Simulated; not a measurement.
Two members of one family (Series HgX2), computed with an electronic-structure code in the gas phase; def2 core potentials for Hg, I, no spin–orbit coupling. The two geometries come from different levels. Binding counts from free atoms in the multiplicity of their measured ground term, without zero-point energy. The structures are stationary points that may keep the symmetry of their start.

First: HgI2 (singlet, charge 0, PBE-D4/def2-TZVP geometry).

```tsv
atom	x (Å)	y (Å)	z (Å)
Hg1	0.000	0.000	0.000
I2	0.367	2.412	0.906
I3	-0.367	-2.412	-0.906
```

| level | HOMO (eV) | LUMO (eV) | gap (eV) | binding per atom (eV) |
| --- | --- | --- | --- | --- |
| PBE-D4/def2-SVP | -6.54 | -3.57 | 2.97 | 1.07 |
| PBE-D4/def2-TZVP | -6.61 | -3.53 | 3.07 | 1.17 |
| revPBE-D4/def2-TZVP | -6.55 | -3.44 | 3.11 | 1.07 |
| BHLYP-D4/def2-TZVP | -8.64 | -1.91 | 6.73 | 1.06 |
| ωB97X-V/def2-TZVP | -9.92 | -0.84 | 9.08 | 1.17 |

Metal–donor distances: 2 × I 2.60 Å.

Second: HgH2 (singlet, charge 0, r2SCAN-D4/def2-TZVP geometry).

```xyz
3

Hg    0.000    0.000    0.000
H    -1.225    0.884   -0.653
H     1.226   -0.884    0.653
```

What does the change do? Estimate second minus first.


```tsv
level	Δ HOMO (eV)	Δ LUMO (eV)	Δ gap (eV)	Δ binding per atom (eV)
PBE-D4/def2-SVP	-0.35	2.38	2.72	0.08
PBE-D4/def2-TZVP	-0.36	2.10	2.46	0.06
revPBE-D4/def2-TZVP	-0.39	2.07	2.46	0.13
BHLYP-D4/def2-TZVP	-0.53	1.62	2.15	0.20
ωB97X-V/def2-TZVP	-0.50	1.62	2.12	0.16
```

Metal–donor distances: 2 × H 1.65 Å.

Cost: 19 timed runs behind this (inputs of 3 atoms) took 0.61 s to 2.4 min of wall time each (median 2.5 s), on 2 to 4 threads of Intel Xeon Platinum 8259CL or Intel Xeon at 2.5 GHz. Among them: PBE-D4/def2-SVP single point (2 runs), 0.61 to 1.2 s each; wB97X-V/def2-TZVP single point (3 runs), 2.1 s to 2.4 min each. The times give a sense of scale, and aren't a controlled comparison. The hosts were shared, so the times are rough. The program was a development build.
